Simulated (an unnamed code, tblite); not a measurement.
Removing an electron: Au(CO)(OMe) (C₂H₃AuO₂). Total charge 0; singlet. Geometry: r2SCAN-D4/def2-SVP. The unnamed code, gas phase; energy differences of separate SCF runs; the oxidised species was run as a doublet alone.

```xyz
8

Au    1.178   -0.494    0.225
C     2.255   -1.999    0.468
O     2.842   -2.971    0.607
O     0.089    1.082   -0.020
C    -1.291    1.080   -0.266
H    -1.559    0.587   -1.223
H    -1.638    2.127   -0.328
H    -1.876    0.586    0.536
```

In the def2 sets Au takes a core potential; there is no spin–orbit coupling. The xTB rows come from tblite.

```tsv
level	−HOMO (eV)	vertical IE (eV)	−LUMO (eV)	HOMO–LUMO gap (eV)
GFN1-xTB	11.08	14.44	8.62	2.46
GFN2-xTB	10.23	13.53	8.70	1.54
PBE-D4/def2-TZVP	5.75	8.97	2.88	2.87
r2SCAN-D4/def2-TZVP	5.96	8.92	2.73	3.24
PBE0-D4/def2-TZVP	6.98	8.90	2.05	4.93
```

Relaxing the oxidised species (r2SCAN-D4/def2-SVP) changes its energy by -0.19 eV at PBE-D4/def2-TZVP, so the adiabatic ionisation energy to this nearest minimum is 8.78 eV. At PBE0-D4/def2-TZVP it is 8.66 eV.    Raw xTB energy differences between charge states are shifted by several eV; the methods need an empirical correction for them.
